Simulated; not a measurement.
Geometry optimisation, DFT PBE-D3(BJ), scalar-relativistic, plane waves, PAW.

Input:

```yaml
crystal:
  lattice:
    - [7.53, 0.0, 0.0]
    - [-3.765, 6.521171, 0.0]
    - [0.0, 0.0, 11.0]
  atoms:
    - { symbol: B, position: [0.0, 0.0, 0.0909091] }
    - { symbol: "N", position: [0.2222222, 0.1111111, 0.0909091] }
    - { symbol: B, position: [0.0, 0.3333333, 0.0909091] }
    - { symbol: "N", position: [0.2222222, 0.4444444, 0.0909091] }
    - { symbol: B, position: [0.0, 0.6666667, 0.0909091] }
    - { symbol: "N", position: [0.2222222, 0.7777778, 0.0909091] }
    - { symbol: B, position: [0.3333333, 0.0, 0.0909091] }
    - { symbol: "N", position: [0.5555556, 0.1111111, 0.0909091] }
    - { symbol: B, position: [0.3333333, 0.3333333, 0.0909091] }
    - { symbol: "N", position: [0.5555556, 0.4444444, 0.0909091] }
    - { symbol: B, position: [0.3333333, 0.6666667, 0.0909091] }
    - { symbol: "N", position: [0.5555556, 0.7777778, 0.0909091] }
    - { symbol: B, position: [0.6666667, 0.0, 0.0909091] }
    - { symbol: "N", position: [0.8888889, 0.1111111, 0.0909091] }
    - { symbol: B, position: [0.6666667, 0.3333333, 0.0909091] }
    - { symbol: "N", position: [0.8888889, 0.4444444, 0.0909091] }
    - { symbol: B, position: [0.6666667, 0.6666667, 0.0909091] }
    - { symbol: "N", position: [0.8888889, 0.7777778, 0.0909091] }
    - { symbol: Ti, position: [0.1936469, 0.7830474, 0.3054545], spin: 1.0 }
magnetization:
  spin_polarized: true
basis:
  ecutwfc: 420.0
kpoints:
  mp_grid: { grid: [2, 2, 1] }
hamiltonian:
  xc: pbe
  dispersion: d3bj
scf:
  occupations: { method: gaussian, width: 0.02 }
  lower_state_search: "off"
relax:
  f_tol: 0.03
  max_steps: 60
  adjacent_minimum: "off"
```

Launched with:

```bash
$ dft run input.yaml --threads 2 --pin off --max-ram 5120MiB --backend cpu --events-out ev --progress --plain --runs-dir out
```

Q: Where does it end, and by what steps?

A: The run converged. Limits of this set-up: slab without dipole correction, a typed lattice constant that wasn't relaxed here. After 10 steps the energy has fallen by 0.238 eV; Ti19 moved furthest, 1.21 Å. Joined: B1–Ti19 (3.57 → 2.48 Å), N2–Ti19 (3.34 → 2.46 Å), N18–Ti19 (3.28 → 2.46 Å).

```
step  energy less start (eV)  largest force component (eV/Å)  accepted
   0                  0.0000                           0.467       yes
   1                 -0.0266                           0.190       yes
   2                 -0.0312                           0.042       yes
   3                 -0.0335                           0.057       yes
   4                 -0.0458                           0.133       yes
   5                 -0.0803                           0.319       yes
   6                 -0.1277                           0.256       yes
   7                 -0.1869                           0.184       yes
   8                 -0.2258                           0.122       yes
   9                 -0.2374                           0.049       yes
  10                 -0.2381                           0.004       yes
```

```xyz
19
Lattice="7.5300 0.0000 0.0000 -3.7650 6.5212 0.0000 0.0000 0.0000 11.0000" Properties=species:S:1:pos:R:3
B 0.037 -0.027 1.025
N 1.308 0.688 1.039
B -1.204 2.136 0.992
N 0.053 2.862 1.035
B -2.457 4.292 1.025
N -1.202 5.036 1.040
B 2.580 -0.026 1.025
N 3.827 0.693 0.975
B 1.309 2.146 1.044
N 2.564 2.862 1.035
B 0.061 4.307 1.045
N 1.308 5.036 1.036
B 5.074 -0.033 0.992
N 6.320 0.693 0.976
B 3.821 2.136 0.992
N 5.074 2.852 0.975
B 2.556 4.307 1.044
N 3.819 5.036 1.039
Ti -2.453 5.758 3.026
```

Whether the end is a true minimum wasn't checked by a vibrational analysis.

The run took 100 s on 2 threads of Arm Neoverse V2, on a shared host, peak memory 0.96 GiB.
